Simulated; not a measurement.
Values are calculated unless marked as measured or tabulated.
Species: U73+. Configuration: [Ne] 3s2 3p4 3d1 4s2 (not the ground configuration). Code: a radial shooting solver on a logarithmic mesh with Libxc functionals. Model: non-relativistic Kohn-Sham, BLYP, spin-polarised, spherical densities, point nucleus; open shells are filled with parallel spins first (spin-orbit coupling, left out, can overturn this in heavy ions); relativity is left out, which matters for an element this heavy.

Local quantities along the radius. ELF = 1/(1 + alpha^2) is the electron localisation function; alpha = (tau - tau_W)/tau_unif compares the Pauli kinetic energy density with that of the uniform gas (summed over spins).

```
   r/bohr * ELF (the largest magnitude, 0.999, reaches the edge; | marks zero)
 0.001106 |                                                      *
 0.001406 |                                                      *
 0.001773 |                                                      *
 0.002254 |                                                      *
 0.002842 |                                                      *
 0.003585 |                                                      *
 0.004557 |                                                      *
 0.005747 |                                                      *
 0.007306 |                                                     *
 0.009213 |                                                    *
  0.01171 |                                                 *
  0.01477 |                                       *
  0.01863 |                        *
  0.02368 |                 *
  0.02986 |                      *
  0.03796 |                                   *
  0.04788 |                                           *
  0.06086 |                                         *
  0.07676 |                     *
   0.0968 |         *
   0.1231 |                            *
   0.1552 |                                         *
   0.1973 |                  *
   0.2488 |    *
   0.3163 |                             *
   0.3989 |                                                    *
    0.503 |                                                      *
   0.6395 |                                                      *
   0.8064 |                                                      *
```

On this mesh the ELF has minima near r = 0.024, 0.097, 0.25 bohr, which separate the shells, and maxima near 0.054 (0.81), 0.16 (0.76), 0.64 (1.00).

Run time: the calculation behind this needed 0.1 s of wall time on one thread (processor not recorded).
